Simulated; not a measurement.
**One elementary step**

Start structure (GaH4O2F, closed shell), relaxed at PBE0-D4/def2-TZVP:

| atom | x (Å) | y (Å) | z (Å) |
| --- | --- | --- | --- |
| Ga1 | -0.1548 | -0.4700 | -0.2787 |
| H2 | 1.1478 | -1.2213 | 0.1545 |
| O3 | -0.3454 | 0.3609 | -1.8433 |
| O4 | -1.7133 | -0.6196 | 0.5719 |
| H5 | 1.5379 | 1.2147 | 1.3651 |
| F6 | 0.7209 | 1.4266 | 0.9873 |
| H7 | 0.4648 | 0.4151 | -2.3520 |
| H8 | -1.6579 | -1.1066 | 1.3952 |

The step: GaH₃O₂ ([OH][GaH][OH]) + HF → GaH₂O₂F ([OH][Ga]([OH])[F]) + H₂; bonds formed: Ga1–F6, H2–H5; bonds broken: Ga1–H2, H5–F6. Program: an electronic-structure code. Basis: def2-TZVPP and def2-QZVPP. Cores are frozen in the correlated methods. Filled d shells of the heavier atoms are correlated. The def2 sets are not built for correlating such inner shells, so the correlated values are less sure here. Extrapolation: Hartree–Fock as exp(−7.88 √X), correlation as X^−2.97. Energies below are by CCSD(T) at an estimated basis limit (MP2 extrapolated from triple and quadruple zeta, plus CCSD(T) − MP2 in triple zeta).

(1) What are the electronic barrier and the energy of the step, from the start structure to the end structure? (To be estimated.)

No T1 diagnostic of these runs exceeds 0.015.

Answers

(1) The calculation gives: Barrier 16.92 kcal/mol; step energy -11.84 kcal/mol (downhill); reverse barrier, their difference, 28.75 kcal/mol. Barrier and step energy count from the start structure, the reverse barrier from the end structure.

The saddle point: One imaginary mode of 1005i cm⁻¹.
| pair | start (Å) | saddle (Å) | end (Å) |
| --- | --- | --- | --- |
| Ga1–F6 | 2.44 | 2.00 | 1.76 |
| H2–H5 | 2.75 | 1.03 | 0.75 |
| Ga1–H2 | 1.56 | 1.77 | 2.54 |
| H5–F6 | 0.92 | 1.18 | 2.65 |

Zero-point energy (harmonic, PBE0-D4): ZPE is 28.14 kcal/mol at the start and 26.80 kcal/mol at the saddle, so the barrier goes from 16.92 to 15.57 kcal/mol.

Labels in which every atom is bracketed show which atoms are joined, not bond orders.

For scale, one of the runs: CCSD(T)/def2-TZVPP, 197 basis functions (an equivalent command: `dft run in.yaml --threads 4`). Time: 92 s of wall clock on 4 CPU threads; the host was shared. Peak host memory: 2.5 GiB.
